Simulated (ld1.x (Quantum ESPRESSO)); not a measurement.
How hard is this titanium PAW potential?

- Element: Ti (Z = 22)
- Generator: ld1.x (Quantum ESPRESSO) 7.5
- Type: PAW
- Functional: PBE
- Relativity: scalar-relativistic
- Frozen core: [Ne] 3s2
- Valence charge: 10
- Reference configuration: 3p6 3d2 4s2 4p0
- Partial waves: 4s (bound): rcut 2.45, rcutus 2.90 bohr; 4s channel at 0.05 Ry: rcut 2.45, rcutus 2.90 bohr; 3p (bound): rcut 1.60, rcutus 1.75 bohr; 4p (bound, empty): rcut 1.60, rcutus 1.75 bohr; 3d (bound): rcut 1.65, rcutus 1.95 bohr; 3d channel at 0.2 Ry: rcut 1.65, rcutus 1.95 bohr
- Local potential: all-electron potential smoothed inside 2.85 bohr (lloc = -2)
- Core correction: Bessel-smoothed model core, default radius (core density twice the valence density)
- Augmentation charge: PSQ, inside the norm-conserving radii

The pseudo-atom Hamiltonian at the reference potential is diagonalised in spherical Bessel functions j_l(qr) that vanish at 20 bohr, with q² up to the cutoff. All-electron valence levels (Ry): 4s -0.3283, 3p -2.8562, 4p -0.1078, 3d -0.3130.

**Question.** How do the lowest levels (Ry) of each channel move with the cutoff, and are there ghosts?

**Answer.**

```csv
cutoff (Ry),s #1,p #1,p #2,d #1,d #2,f #1,f #2,Σ f·Δε (mRy)
8,-0.3283,-2.4459,-0.0640,0.0147,0.0806,0.1040,0.2210,3117.4
12,-0.3283,-2.7305,-0.0743,-0.1258,0.0549,0.1040,0.2210,1128.7
15,-0.3283,-2.8117,-0.0795,-0.2101,0.0517,0.1040,0.2210,473.4
21,-0.3283,-2.8484,-0.0866,-0.3031,0.0496,0.1040,0.2210,66.7
30,-0.3283,-2.8556,-0.1009,-0.3126,0.0494,0.1040,0.2210,4.5
40,-0.3283,-2.8559,-0.1072,-0.3128,0.0494,0.1040,0.2210,2.4
45,-0.3283,-2.8561,-0.1076,-0.3129,0.0494,0.1040,0.2210,0.8
55,-0.3283,-2.8562,-0.1076,-0.3130,0.0494,0.1040,0.2210,0.5
400,-0.3283,-2.8562,-0.1078,-0.3130,0.0494,0.1040,0.2210,0.0
```

Result: no extra level below or beside the all-electron valence levels (s, p, d, f tested); 10 mRy is reached at 30 Ry and 1 mRy at 45 Ry.

Test run stopped at test 4 of 7 (negative rho), 1 before it not solved.

The run behind this took 3 s of wall time on one thread (processor not recorded).
